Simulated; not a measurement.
Reactions of `CC(F)C(F)F`.

Gas-phase electronic energies from the program, PBE0-D4/def2-TZVP geometries. CBS: MP2 limit from def2 TZ/QZ plus the TZ coupled-cluster correction, frozen cores. This one scheme is used for every species. DFT in def2-TZVPP. B3LYP here is the variant with VWN-RPA as its local correlation; programs differ in this. Triplets are unrestricted, without spin–orbit coupling. Elements past krypton have def2 core potentials. For Sn outer-core shells are correlated without core-valence functions, which leaves a few kJ/mol of doubt a bond. One conformer a species, not always the lowest.

```csv
reaction,CCSD(T)/CBS(def2) (kJ/mol)
`CC(F)C(F)F` + H–F → `FC(F)C(F)F` + CH₄,38
`CC(F)C(F)F` → `CC(F)F` + `[CH]F`,373
`CC(F)C(F)F` + `FCF` → `C[C@H](F)[C@H](F)C(F)F` + H–F,-28
`CC(F)C(F)F` → `FCC(F)F` + `[CH2]` (triplet),?
`CC(F)C(F)F` + H₂ → `FCF` + `CCF`,?
`CC(F)C(F)F` + `OCF` → `FCOC(F)C(F)F` + CH₄,17
`CC(F)C(F)F` + `BN` → `BNC(C)F` + `FCF`,18
`CC(F)C(F)F` + `[CH3][SnH]([OH])[OH]` → `C[O][SnH]([CH3])[OH]` + `FCC(F)F`,?
`CC(F)C(F)F` → `F[C]F` + `CCF`,259
`CC(F)C(F)F` + `OCO` → `CC(F)OCO` + `FCF`,15
```

(1) Fill in the missing values. (Estimate.)

Largest T1 diagnostic: 0.018, for `[CH]F`.

## Answers

(1) The program gave: `CC(F)C(F)F` → `FCC(F)F` + `[CH2]` (triplet): +456.8 kJ/mol; `CC(F)C(F)F` + H₂ → `FCF` + `CCF`: -32.1 kJ/mol; `CC(F)C(F)F` + `[CH3][SnH]([OH])[OH]` → `C[O][SnH]([CH3])[OH]` + `FCC(F)F`: +84.9 kJ/mol.

Wall-clock times of runs on species here (2 to 14 atoms): PBE0-D4/def2-TZVPP single point (21 runs), 0.05 to 47 s each on 2 to 4 threads, plus one NVIDIA H100 GPU for 4 of the runs; PBE0-D4/def2-TZVP vibrational analysis (17 runs), 0.15 s to 3.4 min each on 2 to 4 threads, plus one NVIDIA H100 GPU for one of the runs. They ran on various AMD EPYC and Arm Neoverse processors (where recorded). Some hosts and some GPUs were shared with other jobs. The program was a development build.
